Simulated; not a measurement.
A set of 12 reactions (ligand exchange), with CCSD(T)/CBS values in kJ/mol:

```tsv
reaction	ΔE
`C=NB(F)Cl` + CH₃OH → `COB(F)Cl` + `C=N`	-68.7
`BNC(C)C` + HI → `BI` + `CC(C)N`	80.0
`CNBF` + `CNC` → `CN(C)BF` + CH₃NH₂	-6.6
`S[SiH2]BCCl` + CH₃SH → `CS[SiH2]S` + `BCCl`	-63.5
`[SiH3][SiH2][GaH2]` + H–F → `F[SiH2][GaH2]` + SiH₄	-102.7
`C[CH](C)[AlH][OH]` + `BO` → `B[O][AlH][OH]` + `CCC`	-163.0
`F[CH]([SiH3])[SnH3]` + `[OH][Ga]([OH])[OH]` → `[OH][Ga]([OH])[O][SiH3]` + `F[CH2][SnH3]`	-108.7
`B[SiH](B)F` + HI → `B[SiH](F)I` + BH₃	-117.7
`C=C[Si](F)(F)[SiH3]` + `[OH][Sn]([F])([F])[F]` → `[F][Sn]([F])([F])[O][SiH3]` + `C=C[SiH](F)F`	-109.4
`[OH][Al]([Cl])[SiH2]Cl` + `SS` → `SS[SiH2]Cl` + `[OH][AlH][Cl]`	-61.5
`N[Si@H](Cl)/C=C\[Si@@H](N)Cl` + `O[SiH3]` → `N[SiH](Cl)O[SiH3]` + `C=C[SiH](N)Cl`	-128.3
`[SiH3][NH][AlH][SeH]` + `F[SiH2]P` → `F[SiH2]P[SiH3]` + `[NH2][AlH][SeH]`	26.8
```

Calculated with an electronic-structure code (gas phase, PBE0-D4/def2-TZVP geometries, no zero-point term in ΔE). CBS: MP2 limit from def2 TZ/QZ plus the TZ coupled-cluster correction, frozen cores. This one scheme is used for every species. Functionals use def2-TZVPP. B3LYP here is the variant with VWN-RPA as its local correlation; programs differ in this. Elements past krypton have def2 core potentials. For Ga, I, Se, Sn outer-core shells are correlated without core-valence functions, which leaves a few kJ/mol of doubt a bond. Scalar relativity is left out up to krypton. One conformer a species, not always the lowest. Close contacts that the SMILES don't draw, and that count in the energies: Cl···B 2.14 Å in `S[SiH2]BCCl`; I···B 2.62 Å in `B[SiH](F)I`.

Question: Give the mean, mean absolute and largest difference (level minus CCSD(T)/CBS, kJ/mol) for: PBE-D4, r2SCAN-D4, PBE0-D4, B3LYP-D4, ωB97X-V, PBE, r2SCAN, B3LYP, HF/def2-TZVPP, MP2/def2-TZVPP, SCS-MP2/def2-TZVPP, CCSD/def2-TZVPP, MP2/def2-QZVPP, MP2/CBS(def2). (An estimate is asked.)

Answer: the program gave:
```csv
level,mean,mean absolute,largest
PBE-D4,11.4,13.7,35.6
r2SCAN-D4,2.4,3.5,13.1
PBE0-D4,7.2,8.9,23.3
B3LYP-D4,2.4,5.0,10.4
ωB97X-V,2.0,3.9,11.9
PBE,10.1,12.4,34.2
r2SCAN,1.8,3.4,12.6
B3LYP,0.5,8.0,-16.4
HF/def2-TZVPP,-11.8,21.4,-37.8
MP2/def2-TZVPP,-3.0,3.9,-13.5
SCS-MP2/def2-TZVPP,-4.0,5.4,-13.8
CCSD/def2-TZVPP,0.0,5.0,15.2
MP2/def2-QZVPP,-4.2,4.8,-18.2
MP2/CBS(def2),-4.5,5.1,-21.4
```

The largest T1 diagnostic in the set is 0.015, for `[OH][Sn]([F])([F])[F]` (customary mark 0.02).

CCSD(T)/CBS is a level of theory with its own doubt, and the functionals carry their triple-zeta basis error, so these figures describe this set and don't rank the functionals.

Wall-clock times of runs on species here (2 to 16 atoms): PBE-D4/def2-TZVPP single point (47 runs), 0.2 to 38 s each on 2 to 8 threads, plus one NVIDIA H100 GPU for 3 of the runs; r2SCAN-D4/def2-TZVPP single point (47 runs), 0.5 to 28 s each on 2 to 8 threads, plus one NVIDIA H100 GPU for 3 of the runs; MP2/def2-QZVPP single point (34 runs), 4.3 s to 1.7 min each on 2 to 8 threads, plus one NVIDIA H100 GPU for 4 of the runs; PBE0-D4/def2-TZVP vibrational analysis (43 runs), 1.2 s to 7 min each on 2 to 8 threads, plus one NVIDIA H100 GPU for 2 of the runs. They ran on various AMD EPYC, Arm Neoverse and Intel Xeon processors (where recorded). Some hosts and some GPUs were shared with other jobs. The program was a development build.
